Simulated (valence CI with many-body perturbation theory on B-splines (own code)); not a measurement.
Valence orbitals of Md27+

Method: relativistic CI+MBPT: six valence electrons over a frozen Dirac-Fock core [Xe] 4f14, radial functions for each j: 7 s, 7 p, 8 d, 6 f, 4 g, 1 h, with the one-electron correlation potential Σ1, the two-electron term Σ2, the three-electron term Σ3, Breit, model QED; selected CI, second order for the rest, scaled by the run's own slope (own B-spline code, finite nucleus).

The last digits are not significant, and no measured levels were compared; by estimate large intervals hold to a few tenths of a per cent, small ones and those within an open d or f shell to about a per cent. Not all symmetries were solved, so the list stops early. Among the levels kept, up to 530 cm⁻¹ of a level comes from second order outside the variational space, and about a tenth of that is noise between levels of different J, which matters for small intervals. Only levels of the ground parity were solved; by the run's estimate the other parity begins above the list, which can be wrong where configurations are misplaced.

These are the spectroscopic orbitals of the CI (the correlating ones are not listed), shaped by the core and the other valence electrons. h is the expectation value of the core's Dirac-Fock operator, without the valence repulsion; Σ1 is computed up to l = 3 at one energy for each symmetry, that of its lowest orbital but kept below the first core excitation, so for empty shells it is not the orbital's own correlation shift; Breit and QED include the response of the core.

```csv
Orbital,h (hartree),Σ1 (cm⁻¹),Breit (cm⁻¹),QED (cm⁻¹),⟨r⟩ (bohr)
6s1/2,-28.175,-14452,4084,3324,0.9476
7s1/2,-18.487,-5621,2165,1762,1.451
8s1/2,-13.101,-2929,1259,1042,2.062
6p1/2,-26.628,-13615,6090,422,0.9800
7p1/2,-17.642,-5640,3320,234,1.497
8p1/2,-12.587,-3011,1940,141,2.124
6p3/2,-24.636,-9630,2636,523,1.068
7p3/2,-16.572,-4354,1508,301,1.599
8p3/2,-11.94,-2416,1081,185,2.243
5d3/2,-36.474,-19782,5342,-704,0.6415
6d3/2,-22.236,-8643,2331,-223,1.121
7d3/2,-15.215,-4280,1283,-118,1.692
5d5/2,-35.671,-18100,3045,-336,0.6591
6d5/2,-21.863,-8522,1424,-79.1,1.142
7d5/2,-15.007,-4261,818,-39.8,1.718
5f5/2,-29.45,-33393,846,-576,0.7127
6f5/2,-18.949,-9449,512,-225,1.246
5f7/2,-29.251,-28953,-124,-440,0.7201
6f7/2,-18.846,-8925,65.6,-166,1.254
5g7/2,-23.439,,-461,-259,0.7932
5g9/2,-23.42,,-777,-231,0.7951
```

Among the shells of the start configuration 5d6, Σ1 is largest in size for 5d3/2, where it is 0.25 % of h.

Lowest root of each symmetry, sizes in configuration state functions:

```csv
J,Parity,Roots,Reference,Variational,Second order,Change by selected CI (cm⁻¹),Change by second order (cm⁻¹)
0,even,5,9,26327,904677,-35422,-48
2,even,8,25,33179,4135463,-30705,-397
3,even,6,23,31505,4564141,-28178,-397
4,even,7,19,32636,5606522,-28488,-523
```

Timing: the run behind this took 36 min (wall time) on one thread of Intel Xeon at 2.3 GHz. The host was shared with other jobs, which can slow a run.
